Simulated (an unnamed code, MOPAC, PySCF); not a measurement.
Isomers of CH8Si3. All species are isolated molecules in the gas phase. One relaxed conformer stands for each flexible species; it need not be the lowest. Strings in code marks are SMILES.

Quantity: vertical ionisation energy (energy after one electron is removed minus that of the parent at the parent's geometry), in eV. The restricted reference of `C=[SiH][SiH2][SiH3]`, `[SiH3]/C=[SiH]\[SiH3]`, `C[SiH2][SiH]=[SiH2]`, `C[Si](=[SiH2])[SiH3]`, `C/[SiH]=[SiH]/[SiH3]`, `C/[SiH]=[SiH]\[SiH3]` and `[SiH2]=[SiH]C[SiH3]` is unstable towards unrestricted orbitals.

Level 1: PBE-D3(BJ)/def2-TZVP // PBE0-D3(BJ)/def2-TZVP (PySCF)
Level 2: SVWN5/6-31G* // PBE0-D3(BJ)/def2-TZVP (PySCF)
Level 3: minus the HOMO energy of AM1 // PBE0-D3(BJ)/def2-TZVP (MOPAC)
Level 4: HF/cc-pVTZ // PBE0-D3(BJ)/def2-TZVP (unnamed code)

```json
[
 {"species": "`[SiH2]=C([SiH3])[SiH3]`", "level 2": "8.81", "level 3": "9.18", "level 4": "7.65"},
 {"species": "`[SiH2]=[SiH]C[SiH3]` (Si–Si–C–Si torsion 71°)", "level 2": "7.74", "level 3": "8.31", "level 4": "6.42"},
 {"species": "`C/[SiH]=[SiH]/[SiH3]`", "level 2": "7.60", "level 3": "8.42", "level 4": "6.33"},
 {"species": "`C[Si](=[SiH2])[SiH3]`", "level 2": "7.58", "level 3": "8.46", "level 4": "6.30"},
 {"species": "`C1[SiH2][SiH2][SiH2]1`", "level 2": "8.88", "level 3": "9.95", "level 4": "8.30"},
 {"species": "`C[SiH2][SiH]=[SiH2]` (C–Si–Si–Si torsion 105°)", "level 2": "7.82", "level 3": "8.63", "level 4": "6.51"},
 {"species": "`[SiH3][Si@@H]1C[SiH2]1`", "level 2": "8.50", "level 3": "9.60", "level 4": "7.58"},
 {"species": "`C/[SiH]=[SiH]\\[SiH3]`", "level 2": "7.61", "level 3": "8.43", "level 4": "6.33"},
 {"species": "`[SiH3]/C=[SiH]\\[SiH3]`", "level 2": "8.64", "level 3": "9.26", "level 4": "7.22"},
 {"species": "`C=[SiH][SiH2][SiH3]` (C–Si–Si–Si torsion 111°)", "level 2": "8.45", "level 3": "9.28", "level 4": "6.90"}
]
```

What does level 1 give for each, and how far do the other levels lie from it on average?


- `[SiH2]=C([SiH3])[SiH3]`: 8.75
- `[SiH2]=[SiH]C[SiH3]` (Si–Si–C–Si torsion 71°): 7.60
- `C/[SiH]=[SiH]/[SiH3]`: 7.48
- `C[Si](=[SiH2])[SiH3]`: 7.45
- `C1[SiH2][SiH2][SiH2]1`: 8.82
- `C[SiH2][SiH]=[SiH2]` (C–Si–Si–Si torsion 105°): 7.67
- `[SiH3][Si@@H]1C[SiH2]1`: 8.40
- `C/[SiH]=[SiH]\[SiH3]`: 7.48
- `[SiH3]/C=[SiH]\[SiH3]`: 8.54
- `C=[SiH][SiH2][SiH3]` (C–Si–Si–Si torsion 111°): 8.34
Mean absolute difference from level 1, which has limits of its own, over these rows (drawn at random from the members that have all these levels): level 2 0.111 eV, level 3 0.90 eV, level 4 1.10 eV.
